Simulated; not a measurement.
U4+, configuration [Xe] 4f14 5d10 5f2 6s1 6p6 7p1 (not the ground configuration).

Method: Dirac Kohn-Sham, PBE, spin-unpolarised, spherical densities, point nucleus; open shells fill j = l - 1/2 first; computed with a radial shooting solver on a logarithmic mesh with Libxc functionals.

Energy parts (Ry):
part                        energy
total                  -56156.2943
kinetic                 68924.4670
electron-nucleus      -144775.2285
Hartree                 20648.5601
exchange-correlation     -954.0930

Orbitals (lengths in bohr, moments of r in powers of bohr; <r^-3> diverges for s and p1/2):
orbital  occ.  eigenvalue (Ry)  <r^-3>      <r>       <r^4>  small-component weight
1s1/2       2        -8517.118       -  0.01364   1.953e-07                1.28e-01
2s1/2       2        -1593.314       -  0.05649  0.00002653                3.01e-02
2p1/2       2        -1536.044       -  0.04576  0.00001520                3.02e-02
2p3/2       4        -1254.557   35330  0.05599  0.00002872                2.55e-02
3s1/2       2        -404.7049       -   0.1471   0.0009441                1.03e-02
3p1/2       2        -378.7759       -   0.1382   0.0008018                1.03e-02
3p3/2       4        -313.9147    8762   0.1566    0.001275                8.89e-03
3d3/2       4        -273.0479    1559   0.1351   0.0008072                8.79e-03
3d5/2       6        -259.8980    1200   0.1405   0.0009217                8.44e-03
4s1/2       2        -105.6301       -   0.3199     0.01918                3.74e-03
4p1/2       2        -93.96659       -   0.3183     0.01956                3.64e-03
4p3/2       4        -77.05529    2311   0.3548     0.02983                3.11e-03
4d3/2       4        -58.53719   385.5   0.3516     0.03135                2.90e-03
4d5/2       6        -55.42890   288.7   0.3626     0.03523                2.77e-03
4f5/2       6        -31.10126   71.18   0.3520     0.03771                2.43e-03
4f7/2       8        -30.29143   66.62   0.3574     0.03991                2.38e-03
5s1/2       2        -26.05190       -   0.6671      0.3468                1.20e-03
5p1/2       2        -21.52989       -   0.6941      0.4171                1.11e-03
5p3/2       4        -17.52091   546.3   0.7723      0.6385                9.28e-04
5d3/2       4        -10.90309   75.64   0.8630       1.070                7.40e-04
5d5/2       6        -10.30341   55.98   0.8901       1.212                7.01e-04
5f5/2       2         -3.38343   7.000    1.275       6.594                3.53e-04
5f7/2       0         -3.30744   6.464    1.298       7.080                3.42e-04
6s1/2       1         -6.57468       -    1.429       7.223                3.15e-04
6p1/2       2         -5.19072       -    1.566       10.66                2.63e-04
6p3/2       4         -4.42469   103.4    1.748       16.47                2.15e-04
6d3/2       0         -2.70020   10.85    2.224       45.30                1.35e-04
6d5/2       0         -2.61435   8.069    2.289       50.67                1.28e-04
6f5/2       0         -1.27494  0.8312    3.851       399.8                5.39e-05
6f7/2       0         -1.26581  0.7903    3.885       413.2                5.35e-05
7s1/2       0         -2.41099       -    2.976       131.0                8.68e-05
7p1/2       1         -2.00108       -    3.331       206.3                7.11e-05
7p3/2       0         -1.81993   25.34    3.629       287.9                6.18e-05

The highest occupied level is 7p1/2 at -27.226 eV. The configuration is held as typed, so some empty levels lie below it. The density falls to 0.001 e/bohr^3 at r = 4.30 bohr. Summed over all electrons, <r^2> = 56.06 bohr^2, which gives a Langevin (diamagnetic) susceptibility term of -44.4 x 10^-6 cm^3/mol.

Timing: the run behind this took 0.26 s (wall time) on one thread (processor not recorded).
